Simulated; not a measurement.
Reaction (ligand exchange at a B–C bond): `CB1N[SiH2]1` + H–F → `FB1N[SiH2]1` + CH₄

Program: an electronic-structure code. Geometries: PBE0-D4/def2-TZVP. ΔE: electronic, gas phase. CCSD(T)/CBS is the MP2 limit (def2-TZVPP, def2-QZVPP) plus CCSD(T) − MP2 in def2-TZVPP, frozen cores. This one scheme is used for every species. DFT in def2-TZVPP.

CCSD(T)/CBS gives -109.6 kJ/mol.

(1) Another level gave -114.1 kJ/mol. Which?
A. B97M-V/def2-TZVPP
B. r2SCAN/def2-TZVPP
C. RPA@PBE/def2-TZVPP
D. revPBE-D4/def2-TZVPP

(2) What do rigid-rotor, harmonic-oscillator terms from PBE0-D4/def2-TZVP frequencies (298.15 K, 1 bar) make of the CCSD(T)/CBS value? (Estimate.)

Largest T1 diagnostic among the species: 0.014.

Results:

(1) C. RPA@PBE/def2-TZVPP -114.1, r2SCAN -121.8, B97M-V -126.2, revPBE-D4 -109.5 kJ/mol.

(2) Computed: ΔZPE = +3.8 kJ/mol, ΔH = -107.5 kJ/mol, ΔS = -9 J/(mol·K), ΔG = -104.7 kJ/mol.

Leaving LDA and LC-ωPBE aside and taking each functional with its dispersion term where it has one, the values spread over 16.6 kJ/mol, from B97M-V to revPBE-D4. In def2-TZVPP, CCSD(T) changes the Hartree–Fock value by +21.4 kJ/mol (the triples alone add +2.1 kJ/mol) and MP2 changes it by +24.0 kJ/mol. The D4 term adds +5.3 kJ/mol with B3LYP and +3.1 kJ/mol with PBE0; it sums over pairs of atoms, weighted by their polarisabilities, and B3LYP, whose exchange is more repulsive, gets the larger term.

B3LYP here is the variant with VWN-RPA as its local correlation; programs differ in this.

CCSD(T)/CBS has its own doubt, a few kJ/mol and more with outer-core shells, so smaller differences from it don't rank the levels.

Wall-clock times of runs on species here (2 to 10 atoms): revPBE-D4/def2-TZVPP single point (4 runs), 0.15 to 2.2 s each; LC-wPBE/def2-TZVPP single point (2 runs), 2.3 to 2.8 s each; PBE0-D4/def2-TZVP relaxation (4 runs), 0.76 to 24 s each; PBE0-D4/def2-TZVP vibrational analysis (4 runs), 1.2 s to 2 min each. They ran on 2 threads of Arm Neoverse V1 or Arm Neoverse V2 (where recorded). Some hosts were shared, and the program was a development build.
